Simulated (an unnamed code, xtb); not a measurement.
Final energies of cyclohexasilane (drawn as [SiH2]1[SiH2][SiH2][SiH2][SiH2][SiH2]1), multiplicity 1 in kcal/mol relative to the start "every atom displaced at random, sigma 0.10 A", each level at its own relaxed geometry (xtb for GFN2-xTB, else the unnamed code in def2-SVP; the unnamed code runs restricted). A few starts can't show that the lowest structure is among them.

PBE started from a stationary point reached with GFN2-xTB; PBE0 started from a stationary point reached with GFN2-xTB, and so inherits that basin.

The structure taken as zero, at PBE0/def2-SVP:

```xyz
18

Si    -1.5650    -1.5679     0.3972
Si    -2.1514     0.6291    -0.2014
Si    -0.4717     1.5400    -1.5718
Si     1.5652     1.5678    -0.3973
Si     2.1513    -0.6293     0.2012
Si     0.4717    -1.5398     1.5720
H     -1.3957    -2.3821    -0.8490
H     -2.6434    -2.1938     1.2270
H     -3.4737     0.6488    -0.9045
H     -2.2656     1.4571     1.0421
H     -0.3186     0.6799    -2.7890
H     -0.8440     2.9216    -2.0142
H      2.6437     2.1935    -1.2271
H      1.3961     2.3820     0.8489
H      3.4736    -0.6493     0.9042
H      2.2652    -1.4573    -1.0422
H      0.3185    -0.6793     2.7889
H      0.8440    -2.9213     2.0148
```
Charge 0, spin multiplicity 1.

| start | ends at PBE0 as | GFN2-xTB | PBE | PBE0 |
|---|---|---|---|---|
| all coordinates scaled by 1.25 | same bonds (D3d); against the zero: nearly the same geometry | 0.0 | 0.0 | 0.0 |
| every atom displaced at random, sigma 0.10 A | same bonds (D3d) | 0.0 | 0.0 | 0.0 |
